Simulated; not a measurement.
Reactions of `C[SiH](C)[SiH2]Cl`.

Calculated with an electronic-structure code (gas phase, PBE0-D4/def2-TZVP geometries, no zero-point term in ΔE). CCSD(T)/CBS is the MP2 limit (def2-TZVPP, def2-QZVPP) plus CCSD(T) − MP2 in def2-TZVPP, frozen cores. This one scheme is used for every species. def2 core potentials past Kr. For Br, Ge, In outer-core shells are correlated without core-valence functions, which leaves a few kJ/mol of doubt a bond. Scalar relativity is left out up to krypton. Each species was taken in one conformer, which may not be the lowest.

```json
{"reaction": "`C[SiH](C)[SiH2]Cl` → `C[SiH2]C` + `[SiH]Cl`", "CCSD(T)/CBS(def2) (kcal/mol)": "?"}
{"reaction": "`C[SiH](C)[SiH2]Cl` + `N[SiH](S)Cl` → `CN[SiH](S)Cl` + `C[SiH2][SiH2]Cl`", "CCSD(T)/CBS(def2) (kcal/mol)": "19.2"}
{"reaction": "`C[SiH](C)[SiH2]Cl` + `[NH2][In]([F])[Br]` → `C[SiH](F)[SiH2]Cl` + `[CH3][In]([NH2])[Br]`", "CCSD(T)/CBS(def2) (kcal/mol)": "?"}
{"reaction": "`C[SiH](C)[SiH2]Cl` + `C[SiH](N)Cl` → `C[SiH](Cl)N[SiH2]Cl` + `C[SiH2]C`", "CCSD(T)/CBS(def2) (kcal/mol)": "-16.8"}
{"reaction": "`C[SiH](C)[SiH2]Cl` + `CO[SiH2]S` → `CO[SiH2]S[SiH2]Cl` + `C[SiH2]C`", "CCSD(T)/CBS(def2) (kcal/mol)": "-17.2"}
{"reaction": "`C[SiH](C)[SiH2]Cl` → `C[SiH2][SiH](C)Cl`", "CCSD(T)/CBS(def2) (kcal/mol)": "-1.4"}
{"reaction": "`C[SiH](C)[SiH2]Cl` + H₂S → `C[SiH](S)[SiH2]Cl` + CH₄", "CCSD(T)/CBS(def2) (kcal/mol)": "-16.7"}
{"reaction": "`C[SiH](C)[SiH2]Cl` + H₂ → `C[SiH2]C` + `[SiH3]Cl`", "CCSD(T)/CBS(def2) (kcal/mol)": "?"}
{"reaction": "`C[SiH](C)[SiH2]Cl` + CH₃OH → `CO[SiH](C)C` + `[SiH3]Cl`", "CCSD(T)/CBS(def2) (kcal/mol)": "-23.8"}
{"reaction": "`C[SiH](C)[SiH2]Cl` + `[NH2][GeH3]` → `Cl[SiH2][NH][GeH3]` + `C[SiH2]C`", "CCSD(T)/CBS(def2) (kcal/mol)": "-18.6"}
```

(1) Fill in the missing values. (Estimate.)

Largest T1 diagnostic: 0.013, for `[NH2][In]([F])[Br]`.

## Answers

(1) Computed: `C[SiH](C)[SiH2]Cl` → `C[SiH2]C` + `[SiH]Cl`: +46.8 kcal/mol; `C[SiH](C)[SiH2]Cl` + `[NH2][In]([F])[Br]` → `C[SiH](F)[SiH2]Cl` + `[CH3][In]([NH2])[Br]`: -16.5 kcal/mol; `C[SiH](C)[SiH2]Cl` + H₂ → `C[SiH2]C` + `[SiH3]Cl`: -4.3 kcal/mol.

Wall-clock times of runs on species here (2 to 15 atoms): PBE0-D4/def2-TZVPP single point (23 runs), 0.05 to 8.5 s each on 2 to 4 threads, plus one NVIDIA H100 GPU for 4 of the runs; PBE0-D4/def2-TZVP vibrational analysis (17 runs), 0.15 s to 7.8 min each on 2 to 4 threads, plus one NVIDIA H100 GPU for 2 of the runs. They ran on various AMD EPYC, Arm Neoverse and Intel Xeon processors (where recorded). Some hosts and some GPUs were shared, so the times are rough. The program was a development build.
